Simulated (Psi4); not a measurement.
C$_{4}$H$_{4}$O$_{2}$ (SMILES C#CC1OCO1), singlet, at a GFN2-xTB geometry; PBE/cc-pVQZ in Psi4 1.11.

Here is a job for Psi4.
```
memory 2 GB

molecule {
0 1
  C     2.39328755    0.35686789   -0.65072324
  C     1.37726021   -0.05176096   -0.16776807
  C     0.10030285   -0.48370149    0.37359511
  O    -0.66329282    0.55376990    0.98162536
  C    -1.63974676    0.32037757   -0.00826605
  O    -0.90479854   -0.72328451   -0.60696452
  H     3.30449957    0.68673193   -1.05442545
  H     0.24444631   -1.34671416    1.04545050
  H    -2.60036447   -0.01458059    0.40704219
  H    -1.79047368    1.17998166   -0.67638045
}

set basis cc-pvqz

energy('pbe')
print_variables()
```

Write the output that Psi4 gives for this input, abridged.


```
   => Loading Basis Set <=

    Name: CC-PVQZ
    Role: ORBITAL
    Keyword: BASIS

         ---------------------------------------------------------
                                   SCF
               by Justin Turney, Rob Parrish, Andy Simmonett
                          and Daniel G. A. Smith
                              RKS Reference
         ---------------------------------------------------------

  ==> Geometry <==

    Molecular point group: c1
    Full point group: C1

    Geometry (in Angstrom), charge = 0, multiplicity = 1:

       Center              X                  Y                   Z               Mass
    ------------   -----------------  -----------------  -----------------  -----------------
         C            2.383251042715     0.362825936967    -0.653987063390    12.000000000000
         C            1.367223702715    -0.045802913033    -0.171031893390    12.000000000000
         C            0.090266342715    -0.477743443033     0.370331286610    12.000000000000
         O           -0.673329327285     0.559727946967     0.978361536610    15.994914619570
         C           -1.649783267285     0.326335616967    -0.011529873390    12.000000000000
         O           -0.914835047285    -0.717326463033    -0.610228343390    15.994914619570
         H            3.294463062715     0.692689976967    -1.057689273390     1.007825032230
         H            0.234409802715    -1.340756113033     1.042186676610     1.007825032230
         H           -2.610400977285    -0.008622543033     0.403778366610     1.007825032230
         H           -1.800510187285     1.185939706967    -0.679644273390     1.007825032230

  Running in c1 symmetry.

  Rotational constants: A =      0.34472  B =      0.09100  C =      0.08274 [cm^-1]
  Rotational constants: A =  10334.40725  B =   2728.10180  C =   2480.62753 [MHz]
  Nuclear repulsion =  219.261384566990927

  Charge       = 0
  Multiplicity = 1
  Electrons    = 44
  Nalpha       = 22
  Nbeta        = 22

  ==> Algorithm <==

  SCF Algorithm Type is DF.
  DIIS enabled.
  MOM disabled.
  Fractional occupation disabled.
  Guess Type is SAD.
  Energy threshold   = 1.00e-06
  Density threshold  = 1.00e-06
  Integral threshold = 1.00e-12

  ==> Primary Basis <==

  Basis Set: CC-PVQZ
    Blend: CC-PVQZ
    Number of shells: 130
    Number of basis functions: 450
    Number of Cartesian functions: 560
    Spherical Harmonics?: true
    Max angular momentum: 4

  ==> DFT Potential <==

   => LibXC <=

    Version 7.1.2
    S. Lehtola, C. Steigemann, M. J. T. Oliveira, and M. A. L. Marques,  SoftwareX 7, 1–5 (2018) (10.1016/j.softx.2017.11.002)

   => Composite Functional: PBE <=

    PBE GGA Exchange-Correlation Functional

    J.P. Perdew et. al., Phys. Rev. Lett., 77(18), 3865-3868, 1996

    Deriv               =              1
    GGA                 =           TRUE
    Meta                =          FALSE

    Exchange Hybrid     =          FALSE
    MP2 Hybrid          =          FALSE

   => Exchange Functionals <=

    1.0000     XC_GGA_X_PBE

   => Correlation Functionals <=

    1.0000     XC_GGA_C_PBE

   => LibXC Density Thresholds  <==

    XC_GGA_C_PBE:  1.00E-12
    XC_GGA_X_PBE:  1.00E-15

   => Molecular Quadrature <=

    Radial Scheme          =       TREUTLER
    Pruning Scheme         =           NONE
    Nuclear Scheme         =       TREUTLER

    Blocking Scheme        =         OCTREE
    BS radius alpha        =              1
    Pruning alpha          =              1
    Radial Points          =             75
    Spherical Points       =            302
    Total Points           =         214470
    Total Blocks           =           1632
    Max Points             =            256
    Max Functions          =            419
    Weights Tolerance      =       1.00E-15

   => Loading Basis Set <=

    Name: (CC-PVQZ AUX)
    Role: JKFIT
    Keyword: DF_BASIS_SCF

  ==> Integral Setup <==

  SCF_SUBTYPE=INCORE selected. In-core MEM_DF algorithm will be used.
  Using in-core AOs.

  ==> MemDFJK: Density-Fitted J/K Matrices <==

    J tasked:                   Yes
    K tasked:                    No
    wK tasked:                   No
    Algorithm:                 Core
    Schwarz Cutoff:           1E-12
    Mask sparsity (%):       9.2988
    Fitting Condition:        1E-10

   => Auxiliary Basis Set <=

  Basis Set: (CC-PVQZ AUX)
    Blend: CC-PVQZ-JKFIT
    Number of shells: 220
    Number of basis functions: 840
    Number of Cartesian functions: 1116
    Spherical Harmonics?: true
    Max angular momentum: 5

  Minimum eigenvalue in the overlap matrix is 7.8119635897E-06.
  Reciprocal condition number of the overlap matrix is 8.7459125530E-07.
    Using symmetric orthogonalization.

  ==> Pre-Iterations <==

  SCF Guess: Superposition of Atomic Densities via on-the-fly atomic UHF (no occupation information).

   -------------------------
    Irrep   Nso     Nmo
   -------------------------
     A        450     450
   -------------------------
    Total     450     450
   -------------------------

  ==> Iterations <==

                           Total Energy        Delta E     RMS |[F,P]|

   @DF-RKS iter SAD:  -304.46703807872620   -3.04467e+02   0.00000e+00
   @DF-RKS iter   1:  -304.48517261509744   -1.81345e-02   2.15514e-03 ADIIS/DIIS
   @DF-RKS iter   2:  -304.05251971152774    4.32653e-01   2.97088e-03 ADIIS/DIIS
   @DF-RKS iter   3:  -304.88646639242171   -8.33947e-01   6.54991e-04 ADIIS/DIIS
   @DF-RKS iter   4:  -304.90079260254907   -1.43262e-02   5.10092e-04 ADIIS/DIIS
   @DF-RKS iter   5:  -304.92340902268484   -2.26164e-02   1.89786e-04 ADIIS/DIIS
   @DF-RKS iter   6:  -304.92638567533180   -2.97665e-03   4.26253e-05 DIIS
   @DF-RKS iter   7:  -304.92653822897489   -1.52554e-04   6.57071e-06 DIIS
   @DF-RKS iter   8:  -304.92654207964870   -3.85067e-06   2.08739e-06 DIIS
   @DF-RKS iter   9:  -304.92654240981915   -3.30170e-07   7.85189e-07 DIIS
  Energy and wave function converged.

  ==> Post-Iterations <==

   Electrons on quadrature grid:
      Ntotal   =   43.9999753214 ; deviation = -2.468e-05

    Orbital Energies [Eh]
    ---------------------

    Doubly Occupied:

[...]
      22A     -0.223937

    Virtual:

[...]
    Final Occupation by Irrep:
              A
    DOCC [    22 ]
    NA   [    22 ]
    NB   [    22 ]

  @DF-RKS Final Energy:  -304.92654240981915

   => Energetics <=

    Nuclear Repulsion Energy =            219.2613845669909267
    One-Electron Energy =                -849.1085226298622501
    Two-Electron Energy =                 364.9217081263086584
    DFT Exchange-Correlation Energy =     -40.0011124732564980
    Empirical Dispersion Energy =           0.0000000000000000
    VV10 Nonlocal Energy =                  0.0000000000000000
    Total Energy =                       -304.9265424098191488

Computation Completed

Properties will be evaluated at   0.000000,   0.000000,   0.000000 [a0]

Properties computed using the SCF density matrix

 Multipole Moments:

 ------------------------------------------------------------------------------------
     Multipole            Electronic (a.u.)      Nuclear  (a.u.)        Total (a.u.)
 ------------------------------------------------------------------------------------

 L = 1.  Multiply by 2.5417464519 to convert [e a0] to [Debye]
 Dipole X            :          0.9049960           -0.8345151            0.0704809
 Dipole Y            :         -0.4363011            0.4953994            0.0590984
 Dipole Z            :          0.2131567           -0.2713802           -0.0582236
 Magnitude           :                                                    0.1088584

 ------------------------------------------------------------------------------------

  Variable Map:
  ----------------------------------------------------------------------------
[...]
  Array Variable Map:
  ----------------------------------------------------------------------------
[...]
[...]
```
